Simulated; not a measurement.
All-electron atom: Zn III in [Ar] 3d9.75 4p0.25 (fractional occupations, a model configuration). Method: scalar-relativistic Kohn-Sham, AM05, spin-unpolarised, spherical densities, finite nucleus; Fermi nuclear charge, rms radius 3.9283 fm; computed with a radial shooting solver on a logarithmic mesh with Libxc functionals.

Radial electron density D(r) = 4 pi r^2 rho(r):

| r (bohr) | D(r) (e/bohr) |
|---|---|
| 0.002205 | 1.137 |
| 0.002526 | 1.454 |
| 0.002894 | 1.855 |
| 0.003316 | 2.358 |
| 0.003799 | 2.987 |
| 0.004352 | 3.768 |
| 0.004987 | 4.730 |
| 0.005713 | 5.905 |
| 0.006545 | 7.326 |
| 0.007499 | 9.022 |
| 0.008591 | 11.02 |
| 0.009843 | 13.33 |
| 0.01128 | 15.96 |
| 0.01292 | 18.87 |
| 0.0148 | 22.00 |
| 0.01696 | 25.24 |
| 0.01943 | 28.44 |
| 0.02226 | 31.40 |
| 0.0255 | 33.89 |
| 0.02922 | 35.67 |
| 0.03347 | 36.54 |
| 0.03835 | 36.40 |
| 0.04394 | 35.31 |
| 0.05034 | 33.51 |
| 0.05767 | 31.49 |
| 0.06607 | 29.84 |
| 0.0757 | 29.23 |
| 0.08672 | 30.09 |
| 0.09936 | 32.49 |
| 0.1138 | 35.93 |
| 0.1315 | 39.61 |
| 0.1506 | 41.76 |
| 0.1726 | 41.51 |
| 0.1977 | 38.45 |
| 0.2265 | 33.16 |
| 0.2595 | 27.10 |
| 0.2973 | 22.13 |
| 0.3406 | 19.63 |
| 0.3902 | 19.86 |
| 0.4471 | 21.86 |
| 0.5122 | 23.93 |
| 0.5868 | 24.54 |
| 0.6723 | 22.98 |
| 0.7703 | 19.57 |
| 0.8825 | 15.21 |
| 1.011 | 10.87 |
| 1.158 | 7.230 |
| 1.327 | 4.530 |
| 1.52 | 2.710 |
| 1.742 | 1.566 |
| 1.996 | 0.8825 |
| 2.286 | 0.4890 |
| 2.62 | 0.2690 |
| 3.001 | 0.1477 |
| 3.438 | 0.07999 |
| 3.939 | 0.04119 |
| 4.513 | 0.01919 |
| 5.171 | 0.007681 |
| 5.924 | 0.002526 |
| 6.787 | 0.0006547 |
| 7.776 | 0.0001286 |

D(r) has 3 maxima, at r = 0.0351, 0.159, 0.573 bohr, and minima at 0.0751, 0.360 bohr, inside which lie 2.09, 10.93 electrons.

Timing: the run behind this took 0.12 s on one thread (processor not recorded).
